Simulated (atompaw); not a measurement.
# Scattering properties, PAW (atompaw) potential for hydrogen (H)

atompaw 4.2.0.5 input, output lines left out:

```
H 1
GGA-PBESOL scalarrelativistic loggrid 1500 logderivrange -2 5 176
1 0 0 0 0 0
1 0 1
0 0 0
v
1
1.50 1.20 1.05 1.15
y
1.9
n
y
0.2
y
1.85
n
custom polynom gramschmidtortho sinc
2 -0.5 vpsmatchnc
1.50
1.50
1.50
1.30
```

The phase is arctan(r·u′/u) with u = r·R(r), unwrapped; energies in Ry, scanned from -2 to 5 Ry. A pole is an energy at which the radial function vanishes at the test radius. The pseudo phase is shifted by a multiple of π to meet the all-electron one at the reference energy, and phase errors are pseudo minus all-electron; the curves can meet again beyond the range given. Levels narrower than the energy grid can be missing from the lists of poles.

```csv
channel,radius (bohr),reference energy (Ry),"poles, all-electron","poles, pseudo",unbroken range about the reference energy with phases within 0.05 rad,phase error 1 Ry above the reference energy (rad)
s,1.50,-0.47,1.46,1.46,the whole range,-0.000
p,1.50,0.20,none,none,the whole range,-0.000
```

Phases in the s channel:

| E (Ry) | all-electron | pseudo |
| --- | --- | --- |
| -2.00 | 0.943 | 0.943 |
| -1.52 | 0.769 | 0.769 |
| -1.04 | 0.427 | 0.427 |
| -0.56 | -0.228 | -0.228 |
| -0.08 | -0.897 | -0.897 |
| 0.40 | -1.254 | -1.254 |
| 0.88 | -1.439 | -1.439 |
| 1.36 | -1.552 | -1.552 |
| 1.84 | -1.632 | -1.632 |
| 2.32 | -1.697 | -1.697 |
| 2.80 | -1.756 | -1.756 |
| 3.28 | -1.815 | -1.815 |
| 3.76 | -1.880 | -1.880 |
| 4.24 | -1.958 | -1.958 |
| 4.72 | -2.060 | -2.060 |

The atompaw run behind this took 0.52 s of wall time on one thread (processor not recorded).
